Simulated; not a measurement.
Coupled-cluster diagnostics for the cluster AgTe2.

Geometry of the doublet (PBE0-D4/def2-TZVP):

Cartesian coordinates in Å:
```
Ag 0.003 0.000 0.001
Te -2.504 -0.094 -0.605
Te 2.501 0.094 0.604
```

In the def2 sets Ag, Te take a core potential; there is no spin–orbit coupling. Correlated methods freeze 8 core orbitals; core or outer-core shells of Ag, Te are correlated, in sets that lack core-valence functions. In CCSD on the charge 0 doublet the largest single amplitude is 0.20, so its Hartree–Fock determinant may place the open shell otherwise than the density functionals do. No other spin state of charge 0 was run. The geometry of the doublet was relaxed on an unsound state (⟨S²⟩ 1.73, where a pure state has 0.75). Another isomer (doublet) lies 1.15 eV lower at PBE0-D4/def2-TZVP; other spin states weren't run for this one.

(1) Estimate the CCSD(T) correlation energy, the shares of MP2 and (T), T1 and the reference's ⟨S²⟩ for: charge 0, doublet, own geometry in def2-SVP; and the rough time on 4 threads of Arm Neoverse V2 on a shared host.

Results:

(1) 
```json
{"state": "charge 0, doublet, own geometry", "basis": "def2-SVP", "correlation (eV)": "-15.199", "MP2 share (%)": "95.8", "(T) share (%)": "3.2", "T1": "0.027", "⟨S²⟩ (pure)": "1.76 (0.75)", "wall time": "10 s", "remarks": "spin-contaminated (⟨S²⟩ 1.76)"}
```
Customary marks for T1 are 0.02 (closed shells), 0.045 (open shells) and about 0.05 (3d metals). T1 exceeds 0.02 in 1 of 1 rows and 0.045 in 0; the higher it lies, the less the single-reference result can be trusted.
